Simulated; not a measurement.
The einsteinium ion Es0.125+, 98.875 electrons, occupied as [Xe] 4f14 5d10 5f11 6s1.875 6p6 7s2 (fractional occupations, a model configuration).

Calculated with a radial shooting solver on a logarithmic mesh with Libxc functionals: Dirac Kohn-Sham, PBE, spin-unpolarised, spherical densities, finite nucleus; open shells fill j = l - 1/2 first; Fermi nuclear charge, rms radius 5.85 fm (estimated from 0.836 A^(1/3) + 0.57 fm).

Energy parts (Ry):
total: -67938.8137
kinetic: 86824.5470
electron-nucleus: -178739.7101
Hartree: 25076.2742
exchange-correlation: -1099.9249

Orbitals (lengths in bohr, moments of r in powers of bohr; r(90%) holds 90 % of the orbital's charge):
orbital	occ.	eigenvalue (Ry)	<1/r>	<r^4>	r(90%)	<r>
1s1/2	2	-10186.03	140.5	1.315e-07	0.0228	0.01220
2s1/2	2	-1957.516	36.18	0.00001713	0.0801	0.05032
2p1/2	2	-1895.272	36.24	9.523e-06	0.0689	0.04025
2p3/2	4	-1487.430	24.82	0.00002060	0.0838	0.05148
3s1/2	2	-505.4418	13.04	0.0006080	0.195	0.1315
3p1/2	2	-476.3466	12.97	0.0005068	0.187	0.1229
3p3/2	4	-380.5823	9.941	0.0008867	0.214	0.1430
3d3/2	4	-334.6234	9.845	0.0005501	0.191	0.1227
3d5/2	6	-316.0784	9.284	0.0006422	0.198	0.1285
4s1/2	2	-134.0732	5.598	0.01189	0.407	0.2839
4p1/2	2	-120.5274	5.493	0.01185	0.407	0.2809
4p3/2	4	-94.65198	4.456	0.01947	0.461	0.3193
4d3/2	4	-73.20054	4.282	0.01956	0.463	0.3132
4d5/2	6	-68.58022	4.084	0.02231	0.478	0.3243
4f5/2	6	-40.31553	3.843	0.02106	0.473	0.3076
4f7/2	8	-39.04065	3.769	0.02241	0.480	0.3129
5s1/2	2	-30.66400	2.535	0.1962	0.816	0.5788
5p1/2	2	-25.09480	2.425	0.2272	0.848	0.5965
5p3/2	4	-18.46166	2.028	0.3786	0.963	0.6776
5d3/2	4	-10.29467	1.808	0.5910	1.08	0.7429
5d5/2	6	-9.31131	1.729	0.6874	1.12	0.7708
6s1/2	1.875	-4.32501	1.052	4.880	1.82	1.280
6p1/2	2	-2.67985	0.9306	8.051	2.07	1.430
6p3/2	4	-1.66768	0.7531	17.30	2.50	1.715
5f5/2	6	-0.48838	1.192	6.488	1.84	1.136
5f7/2	5	-0.35733	1.149	8.633	1.94	1.187
7s1/2	2	-0.35205	0.3285	433.9	5.64	3.809

The highest occupied level is 7s1/2 at -4.790 eV. Summed over all electrons, <r^2> = 87.14 bohr^2, which gives a Langevin (diamagnetic) susceptibility term of -69 x 10^-6 cm^3/mol. The electron density at the nucleus is 1.12e+07 e/bohr^3.

Time and hardware: the calculation behind this took 0.29 s (wall time) on one thread (processor not recorded).
